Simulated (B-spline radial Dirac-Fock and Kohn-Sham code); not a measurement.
K-line shifts caused by a second vacancy in Hs⁶⁺

System: hassium as Hs⁶⁺, configuration [Rn] 5f14 6d2 (predicted ground configuration).

The run's input, task.json:

```json
{"items": [{
  "Z": 108,
  "q": 6,
  "cfg": [[1, 0, 2], [2, 0, 2], [2, 1, 6], [3, 0, 2], [3, 1, 6], [3, 2, 10], [4, 0, 2], [4, 1, 6], [4, 2, 10], [4, 3, 14], [5, 0, 2], [5, 1, 6], [5, 2, 10], [5, 3, 14], [6, 0, 2], [6, 1, 6], [6, 2, 2]],
  "A": 269,
  "rrms": 5.9666,
  "do": ["binding", "quiet", "double"]
}]}
```

Launch: `python xray_run.py task.json out`

Method: ΔSCF Dirac-Fock with Breit, self-energy and vacuum polarisation, finite nucleus, configuration average. Computed with a radial finite-basis atomic code. Each two-hole energy is an average over J within one jj subconfiguration, not an observable level; in light atoms, where LS coupling holds, the j-resolved values are not observed lines, and for a K spectator the Kα1 hypersatellite is nearly forbidden. Correlation energy is missing from these numbers.

Lines without a spectator: Kα2 (K-L2) 139323.7 eV, Kα1 (K-L3) 148041.2 eV, Kβ3 (K-M2) 164226.7 eV, Kβ1 (K-M3) 166331.3 eV. Shifts in eV with one spectator hole (a dash: not computed, or left out as unreliable):

```
spectator hole      Kα2      Kα1      Kβ3      Kβ1
        K (1s)  +1921.4  +2287.6  +2564.6  +2654.0
    L2 (2p1/2)   +304.5   +484.6        –   +754.8
    L3 (2p3/2)   +118.4   +169.5   +365.5        –
    M2 (3p1/2)        –    +88.5   +132.9   +162.2
    M3 (3p3/2)   +22.21        –    +72.8    +81.1
    M4 (3d3/2)    +4.70    +5.08        –        –
    M5 (3d5/2)    -1.66    +5.89        –        –
```
